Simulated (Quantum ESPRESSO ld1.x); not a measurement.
Ra I, configuration [Rn] 7s2. Method: scalar-relativistic Kohn-Sham, LDA (Slater exchange, Perdew-Zunger correlation), spin-polarised, spherical densities, point nucleus; computed with ld1.x of Quantum ESPRESSO 7.5. Some entries of the table are withheld. Estimate them.

orbital,occ.,eigenvalue (eV),<r> (bohr),<r^2> (bohr^2)
1s,2,-104165,0.01456,0.0002961
2s,2,-19144.4,0.06119,0.004451
2p,6,-16129.5,0.05641,0.003898
3s,2,-4748.48,0.1579,0.02854
3p,6,-3902.02,0.1612,0.03015
3d,10,-3117.86,0.1463,0.02503
4s,2,-1164.11,0.3440,0.1335
4p,6,-887.229,0.3690,0.1546
4d,10,-592.062,0.3845,0.1702
4f,14,(1),0.3877,0.1772
5s,2,-242.554,0.7309,0.5974
5p,6,(2),0.8254,0.7653
5d,10,-69.2490,0.9962,1.131
6s,2,-35.1835,1.671,3.124
6p,6,-16.7022,2.097,4.970
7s,2,-3.4250,4.676,(3)

Answer. 
(1) 4f eigenvalue (eV): -272.801
(2) 5p eigenvalue (eV): -159.601
(3) 7s <r^2> (bohr^2): 24.70

Timing: the run behind this took 1 s on one thread (processor not recorded).
